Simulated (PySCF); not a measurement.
CAuO, doublet, geometry from GFN2-xTB (such geometries of metal compounds can be far from the true shape) (the multiplicity is a formal guess) (core potentials on Au). Base run: SVWN5/def2-SV(P) in PySCF.

Input for PySCF:
```python
from pyscf import gto, scf, dft

mol = gto.M(
    atom='''
Au   -0.22153076   -0.21877232   -0.20724330
O     1.67990417    1.20170291    1.42540504
C     0.67694946    1.27823174    0.82816337
''',
    basis='def2-sv(p)',
    ecp={'Au': 'def2-sv(p)'},
    spin=1,
    verbose=5,
)

mf = dft.UKS(mol)
mf.xc = 'lda,vwn'
mf.kernel()
```

Variants of this job, named by their change:

| change | ΔE vs base (eV) | <S^2> | SCF cycles | dipole (D) |
|---|---|---|---|---|
| base | 0.00 | 0.752 | 13 | 0.28 |
| charge = 1; multiplicity = 3 | 11.34 | 2.003 | 14 | - |
| charge = 1; multiplicity = 3; reference = restricted open-shell | 11.36 | 2.000 | 15 | - |
| charge = 0; multiplicity = 4 | 5.02 | 3.753 | 13 | 1.65 |
| charge = 2; multiplicity = 2 | 27.60 | 0.753 | 14 | - |
| reference = restricted open-shell | 0.01 | 0.750 | 13 | 0.28 |
| charge = 1; multiplicity = 1 | [?] | 0.000 | 12 | - |
| charge = 0; multiplicity = 6 | [?] | [?] | 13 | [?] |
| charge = -1; multiplicity = 1 | -1.89 | 0.000 | 13 | - |

Task: Complete the blanks.

Result: 
- charge = 1; multiplicity = 1, ΔE vs base (eV): 8.78
- charge = 0; multiplicity = 6, ΔE vs base (eV): 11.47
- charge = 0; multiplicity = 6, <S^2>: 8.754
- charge = 0; multiplicity = 6, dipole (D): 0.43

Open shells are given as the SCF converged; they aren't shown to be the lowest states, and a large step between rows can be another state.

All states are at the same geometry, so the differences are vertical. Another spin state of an ion may lie lower. Anions depend strongly on diffuse functions, and one that lies above the neutral species isn't bound at this level. A row whose <S^2> is well above S(S+1) is a mixture of spin states.
